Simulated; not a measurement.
Input (B97M-V/def2-TZVPD):

Input:
```yaml
crystal:
  periodic: [false, false, false]
  atoms:
    - {symbol: C, position_ang: [1.96912325, -0.03377675, -0.12648979]}
    - {symbol: C, position_ang: [0.81105554, -0.26550758, 0.08309716]}
    - {symbol: C, position_ang: [-0.55304095, -0.56051566, 0.35014958]}
    - {symbol: O, position_ang: [-1.41501233, 0.60208093, -0.31443698]}
    - {symbol: H, position_ang: [3.00127502, 0.16506653, -0.31263349]}
    - {symbol: H, position_ang: [-0.82389562, -0.53569568, 1.40381369]}
    - {symbol: H, position_ang: [-0.94333264, -1.43526246, -0.16407876]}
    - {symbol: H, position_ang: [-0.95157021, 1.46230547, -0.28268748]}
    - {symbol: H, position_ang: [-2.32520489, 0.68573853, 0.03054012]}
basis:
  gaussian:
    orbitals: def2-TZVPD
hamiltonian:
  xc: {name: B97M-V}
total_charge: 1
output: {forces: true}
```

Output:

```
Functional definition: B97M-V
integrals: 0.09 GiB planned
961 factors; their error is unknown
mean field: 0.92 GiB planned
mean field evaluation 1: about -5217.3488 eV, gradient 8.0e1 eV
mean field evaluation 2: about -5202.8275 eV, gradient 1.1e2 eV
mean field evaluation 4: about -5229.9974 eV, gradient 1.4e1 eV
mean field evaluation 8: about -5230.4932 eV, gradient 3.2e-1 eV
mean field evaluation 16: about -5230.4558 eV, gradient 6.3e-4 eV
mean field -5230.45577415 eV, -192.2157043697 hartree, gradient 5.8e-5 eV, S^2 0.000000; 0 other end points of the search recorded, 0 dependent functions left out
the calculation of the forces begins
reference -5230.45583141 eV, -192.2157064738 hartree; 15, 15 occupied and 181, 181 virtual orbitals, 961 factors
Total energy: -5230.45583141 eV, -192.2157064738 hartree
Atom 0 at     1.969123    -0.033777    -0.126490 Å, force     0.126323     0.027347    -0.021130 eV/Å
Atom 1 at     0.811056    -0.265508     0.083097 Å, force    -0.320563    -0.038750     0.039390 eV/Å
Atom 2 at    -0.553041    -0.560516     0.350150 Å, force     0.275703     0.003336     0.036241 eV/Å
Atom 3 at    -1.415012     0.602081    -0.314437 Å, force    -0.034678     0.056684    -0.059996 eV/Å
Atom 4 at     3.001275     0.165067    -0.312633 Å, force    -0.223789    -0.043161     0.040171 eV/Å
Atom 5 at    -0.823896    -0.535696     1.403814 Å, force     0.028889    -0.008669    -0.167867 eV/Å
Atom 6 at    -0.943333    -1.435262    -0.164079 Å, force     0.036666     0.155984     0.081018 eV/Å
Atom 7 at    -0.951570     1.462305    -0.282687 Å, force    -0.124142    -0.178828     0.069372 eV/Å
Atom 8 at    -2.325205     0.685739     0.030540 Å, force     0.235590     0.026057    -0.017199 eV/Å
Dipole moment:    -0.698244     0.356348     0.138615 e Å
```

It need not be the lowest isomer of its formula.
